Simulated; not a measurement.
All-electron atom: Og I in [Rn] 5f14 6d10 7s2 7p5.75 7d0.25 (fractional occupations, a model configuration). All-electron calculation, Dirac Kohn-Sham, PBEsol, spin-unpolarised, spherical densities, finite nucleus; open shells fill j = l - 1/2 first; Fermi nuclear charge, rms radius 6.14 fm (estimated from 0.836 A^(1/3) + 0.57 fm). Program: a radial shooting solver on a logarithmic mesh with Libxc functionals.

Normalised radial functions P(r) = r R(r) (large component), r in bohr:

r	6d5/2
0.001096	0.0000
0.001609	0.0001
0.002343	0.0003
0.00344	0.0007
0.005011	0.0021
0.007298	0.0056
0.01071	0.0147
0.0156	0.0359
0.02291	0.0816
0.03337	0.1593
0.0486	0.2518
0.07135	0.2704
0.1039	0.0767
0.1526	-0.2809
0.2222	-0.3162
0.3236	0.2256
0.4751	0.5232
0.692	-0.1643
1.016	-0.9445
1.48	-0.8829
2.155	-0.4040
3.164	-0.0932
4.608	-0.0101
6.765	-0.0003
9.853	0.0000
14.35	0.0000
21.07	0.0000
30.69	0.0000
45.05	0.0000
65.61	0.0000

6d5/2: eigenvalue -33.743 eV, 3 radial nodes at r = 0.113, 0.284, 0.649 bohr, <r> = 1.34 bohr, 90 % of the charge inside 1.96 bohr.

Empty levels of this run are not shown, since the potential may be unsettled where no density lies.

Time and hardware: the calculation behind this needed 0.4 s of wall time on one thread (processor not recorded).
